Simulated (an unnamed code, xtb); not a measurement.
Final energies of SiH(Me)3 (drawn as C[SiH](C)C), multiplicity 1 in kcal/mol relative to the start "all coordinates scaled by 0.88", each level at its own relaxed geometry (xtb for GFN2-xTB, else the unnamed code in def2-TZVP; the unnamed code runs restricted). A few starts can't show that the lowest structure is among them.

The structure taken as zero, at PBE0/def2-TZVP:

```xyz
14

Si     0.0545     0.2097     0.4316
C     -0.9131     1.3723    -0.6760
C      1.7541    -0.1180    -0.2888
C     -0.8787    -1.3992     0.6667
H      0.2234     0.8588     1.7672
H     -1.0585     0.9374    -1.6689
H     -1.8996     1.5860    -0.2567
H     -0.3901     2.3239    -0.8008
H      2.3365    -0.7771     0.3601
H      1.6787    -0.5954    -1.2699
H      2.3159     0.8115    -0.4112
H     -1.0288    -1.9087    -0.2893
H     -1.8620    -1.2229     1.1100
H     -0.3324    -2.0786     1.3259
```
Charge 0, spin multiplicity 1.

```
start                               ends at PBE0 as  GFN2-xTB   PBE        PBE0
---------------------------------  ----------------  --------  ----  ----------
positions of Si1 and C3 exchanged  CC(C)[SiH3] (Cs)      -8.7  23.7  (withheld)
all coordinates scaled by 0.88     same bonds (C3v)       0.0   0.0         0.0
```

Task: Estimate the withheld PBE0 energies.

Result: 
- positions of Si1 and C3 exchanged, PBE0: 23.8
